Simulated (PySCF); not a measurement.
chloro(chlorosilylmethyl)silane (CH6Cl2Si2), SMILES [SiH2](Cl)C[SiH2]Cl.

Geometry: PBE0-D3(BJ)/def2-SVP. Other conformers were not sampled.

Two levels are set side by side: TDA-PBE/def2-SVPD (PySCF) and TDA-LC-ωPBE/def2-SVPD (PySCF). Vertical, same geometry. The lowest singlet is HOMO→LUMO 98 % with PBE and HOMO→LUMO 67 % with the other functional; states are paired by order. Differences are taken from unrounded values.

```json
[
 {"quantity": "lowest singlet excitation (eV)", "TDA-LC-ωPBE": "7.91", "TDA-PBE": "6.31", "TDA-PBE minus TDA-LC-ωPBE": "-1.60"},
 {"quantity": "lowest triplet excitation (TDA) (eV)", "TDA-LC-ωPBE": "7.41", "TDA-PBE": "6.09", "TDA-PBE minus TDA-LC-ωPBE": "-1.32"}
]
```

Functionals without exact exchange tend to place singlet excitations lower, as here. Differences between two approximate levels are no errors against the true value.

Rough cost on one machine, each run with all the roots and properties that it gave: TDA-LC-ωPBE against TDA-PBE about 5 times.
